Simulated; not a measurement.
Species: Gd51+. Configuration: [He] 2s2 2p5.75 3s2 3p1 4f0.25 (fractional occupations, a model configuration).

Method: Dirac Kohn-Sham, PBE, spin-unpolarised, spherical densities, point nucleus; open shells fill j = l - 1/2 first; computed with a radial shooting solver on a logarithmic mesh with Libxc functionals.

Energy parts (hartree):
| part | energy |
|---|---|
| total | -8509.1692 |
| kinetic | 9478.4287 |
| electron-nucleus | -18706.8160 |
| Hartree | 843.2909 |
| exchange-correlation | -124.0728 |

Orbitals (lengths in bohr, moments of r in powers of bohr; r(max) is where P^2 peaks):
\begin{tabular}{lrrrrr}
orbital & occ. & eigenvalue (hartree) & r(max) & <r^2> & small-component weight \\ \hline
1s1/2 & 2 & -1979.433 & 0.01391 & 0.0006538 & 5.69e-02 \\
2s1/2 & 2 & -435.3269 & 0.07852 & 0.009867 & 1.30e-02 \\
2p1/2 & 2 & -422.1267 & 0.05924 & 0.007130 & 1.29e-02 \\
2p3/2 & 3.75 & -395.6399 & 0.06492 & 0.008273 & 1.21e-02 \\
3s1/2 & 2 & -176.1160 & 0.2099 & 0.05530 & 5.07e-03 \\
3p1/2 & 1 & -171.3768 & 0.1959 & 0.04984 & 5.01e-03 \\
3p3/2 & 0 & -164.4033 & 0.2058 & 0.05441 & 4.78e-03 \\
3d3/2 & 0 & -158.0611 & 0.1583 & 0.04007 & 4.61e-03 \\
3d5/2 & 0 & -156.3572 & 0.1611 & 0.04128 & 4.55e-03 \\
4s1/2 & 0 & -94.26053 & 0.4143 & 0.1880 & 2.65e-03 \\
4p1/2 & 0 & -92.24328 & 0.4040 & 0.1803 & 2.62e-03 \\
4p3/2 & 0 & -89.47338 & 0.4182 & 0.1920 & 2.54e-03 \\
4f5/2 & 0.25 & -84.46275 & 0.2989 & 0.1270 & 2.35e-03 \\
4f7/2 & 0 & -84.17743 & 0.3006 & 0.1283 & 2.34e-03 \\
5f5/2 & 0 & -53.64427 & 0.6202 & 0.4035 & 1.48e-03 \\
5f7/2 & 0 & -53.49749 & 0.6225 & 0.4063 & 1.48e-03 \\
\end{tabular}

The highest occupied level is 4f5/2 at -2298.3 eV. The configuration is held as typed, so some empty levels lie below it. The density falls to 0.001 e/bohr^3 at r = 0.77 bohr.

Timing: the calculation behind this took 0.07 s of wall time on one thread (processor not recorded).
